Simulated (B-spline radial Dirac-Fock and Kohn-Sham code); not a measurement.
## Elastic and transport cross sections of hassium for electrons

Method: relativistic (Dirac) partial waves in the static field of the Dirac-Fock atom with Furness-McCarthy exchange, without polarisation or absorption potentials. Computed with a radial finite-basis atomic code. Below a few hundred eV the neglected polarisation potential matters, most of all at small angles. σ_tr1 and σ_tr2 weight the cross section with 1 − P₁ and 1 − P₂ of cos θ; "backward" is the share scattered beyond 90°.

```tsv
energy (eV)	σ (a₀²)	σ_tr1 (a₀²)	σ_tr2 (a₀²)	σ/σ_tr1	backward (%)
50	48.1	13.1	22.2	3.67	9.1
69.4	47.0	8.59	14.9	5.46	5.5
93	43.4	9.31	10.4	4.66	8.5
100	41.6	10.2	10.0	4.09	10
111	38.2	11.6	9.89	3.29	14
130	31.1	12.9	10.0	2.42	20
200	16.6	7.82	6.49	2.13	25
202	16.5	7.68	6.40	2.15	25
271	14.6	4.87	4.92	2.99	15
300	14.4	4.40	4.87	3.28	12
354	14.3	3.97	4.99	3.60	9.5
355	14.3	3.96	4.99	3.60	9.4
361	14.3	3.94	5.00	3.63	9.3
387	14.2	3.84	5.06	3.70	8.9
401	14.2	3.81	5.08	3.73	8.8
433	14.1	3.74	5.11	3.77	8.9
495	13.9	3.66	5.04	3.81	9.6
500	13.9	3.65	5.03	3.81	9.7
612	?	?	?	?	?
660	13.2	3.42	4.44	3.86	12
766	12.7	3.24	3.99	3.92	12
```

Question: Fill in the row for 612 eV.

Answer: σ = 13.4 a₀², σ_tr1 = 3.49 a₀², σ_tr2 = 4.65 a₀², σ/σ_tr1 = 3.84, backward 11 %. The ratio σ/σ_tr1 is roughly the number of elastic collisions that randomise the direction.
